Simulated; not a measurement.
Start from `[OH][AlH]/[CH]=C/F` and change one atom or group to get `F/C=C/Br`.

PBE0-D4/def2-TZVP geometries, multiplicity 1. Each molecule was computed in one conformer, which needn't be the lowest.

Scalar relativity is left out up to krypton.

| property | `[OH][AlH]/[CH]=C/F` |
| --- | --- |
| HOMO energy (PBE0/def2-TZVPP) / eV | -7.81 |
| LUMO energy (PBE0/def2-TZVPP) / eV | -1.12 |
| size of the dipole moment (ωB97M-V/def2-TZVPP) / D | 1.86 |
| zero-point energy (PBE0-D4/def2-TZVP) / kJ/mol | 145.4 |
| HOMO energy (PBE/def2-TZVPP) / eV | -6.60 |
| size of the dipole moment (PBE/def2-TZVPP) / D | 1.60 |

**Question.** What does the change do to each property? (Estimate.)

**Answer.** Computed: 
```csv
property,`F/C=C/Br`,shift
HOMO energy (PBE0/def2-TZVPP) / eV,-7.34,0.47
LUMO energy (PBE0/def2-TZVPP) / eV,-0.25,0.87
size of the dipole moment (ωB97M-V/def2-TZVPP) / D,0.19,-1.67
zero-point energy (PBE0-D4/def2-TZVP) / kJ/mol,91.8,-53.6
HOMO energy (PBE/def2-TZVPP) / eV,-6.13,0.47
size of the dipole moment (PBE/def2-TZVPP) / D,0.16,-1.44
```

With PBE0 the HOMO rises by 0.47 eV and the LUMO rises by 0.87 eV, so the gap widens by about 0.40 eV. PBE moves the HOMO by 0.47 eV and ωB97M-V by 0.52 eV. The zero-point energy changes by -53.6 kJ/mol with -9 modes. Dipoles are sizes alone; their direction can turn.

Spin–orbit coupling is left out; it splits and shifts lone-pair levels of the heavy atoms by tenths of an eV.

Positive LUMOs are unbound, so they and the gaps depend on the basis.

Wall times of runs on species here (6 to 9 atoms): PBE0-D4/def2-TZVPP single point (2 runs), 3.2 to 3.6 s each; B97M-V/def2-TZVPP single point (2 runs), 11 s each; wB97M-V/def2-TZVPP single point (2 runs), 11 to 13 s each; PBE0-D4/def2-TZVP relaxation (2 runs), 26 to 31 s each; PBE0-D4/def2-TZVP vibrational analysis (2 runs), 92 s to 2.4 min each. They ran on 2 threads of Arm Neoverse V1 or Arm Neoverse V2. The hosts were shared with other jobs. The program was a development build.
